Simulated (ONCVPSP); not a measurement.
# Building the ONCV potential for Au (Wu-Cohen, fully relativistic).

The input file (ONCVPSP 4.0.1):

```
# ATOM AND REFERENCE CONFIGURATION
# atsym  z   nc   nv     iexc    psfile
  Au 79.00   12    2  -118130      upf
#
#   n    l    f
    1    0    2.00
    2    0    2.00
    2    1    6.00
    3    0    2.00
    3    1    6.00
    3    2   10.00
    4    0    2.00
    4    1    6.00
    4    2   10.00
    4    3   14.00
    5    0    2.00
    5    1    6.00
    5    2   10.00
    6    0    0.75
#
# PSEUDOPOTENTIAL AND OPTIMIZATION
# lmax
    2
#
#   l,   rc,      ep,       ncon, nbas, qcut
    0    1.90    0.00    5    9    3.70
    1    2.25    0.22    4    7    3.70
    2    2.15    0.00    3    8    7.70
#
# LOCAL POTENTIAL
# lloc, lpopt,  rc(5),   dvloc0
    4    5    1.70    1.00
#
# VANDERBILT-KLEINMAN-BYLANDER PROJECTORs
# l, nproj, debl
    0    1    1.80
    1    2    2.30
    2    1    2.30
#
# MODEL CORE CHARGE
# icmod, fcfact, rcfact
    0    0.00    0.00
#
# LOG DERIVATIVE ANALYSIS
# epsh1, epsh2, depsh
   -2.00    5.00    0.02
#
# OUTPUT GRID
# rlmax, drl
    6.00    0.01
#
# TEST CONFIGURATIONS
# ncnf
    4
# nvcnf
#   n    l    f
    2
    5    2   10.00
    6    0    1.00
#
    2
    5    2   10.00
    6    0    0.00
#
    2
    5    2    9.00
    6    0    0.00
#
    3
    5    2   10.00
    6    0    0.00
    6    1    1.00
#
```

Command:

```bash
oncvpspr.x < Au.dat > Au.out
```

Resulting log (shortened: citation, most of the input echo, consistency checks and plot data are left out):

```
ONCVPSP  (Optimized Norm-Conservinng Vanderbilt PSeudopotential)
relativistic version 4.0.1

#   n    l    f        energy (Ha)
    1    0    2.00    -2.9638978D+03
    2    0    2.00    -5.2257176D+02
    2    1    6.00    -4.3362847D+02    -5.0110258D+02
    3    0    2.00    -1.2337724D+02
    3    1    6.00    -9.8841654D+01    -1.1373033D+02
    3    2   10.00    -7.9632389D+01    -8.2831708D+01
    4    0    2.00    -2.6828828D+01
    4    1    6.00    -1.9143694D+01    -2.2715941D+01
    4    2   10.00    -1.1752355D+01    -1.2417357D+01
    4    3   14.00    -2.9867821D+00    -3.1268545D+00
    5    0    2.00    -4.0495528D+00
    5    1    6.00    -2.1087276D+00    -2.7161274D+00
    5    2   10.00    -3.0619967D-01    -3.6266833D-01
    6    0    0.75    -2.7916321D-01

Reference configufation results
  iterations    28
  all-electron total energy (Ha)   -1.90467791D+04

Begin loop to  construct optimized pseudo wave functions
and semi-local pseudopoentials for all angular momenta

Calculating optimized projector #   1

 for l=   0

    Fraction of norm inside rc  0.182605
    Optimizing pswf for qcut=   3.69 a_B^-1,  ecut=   6.80 Ha
    Residual kinetic energy error=  3.18D-03 Ha
 ERROR pspot:  first pseudo wave function has node,          program will stop
 ERROR pspot: try changing psp parameters for this l
```

The run stopped because the optimised pseudo-wave of the first projector has a node, so the radial equation cannot be inverted for a potential.

The run took about 0.46 s on one core of a shared server CPU.
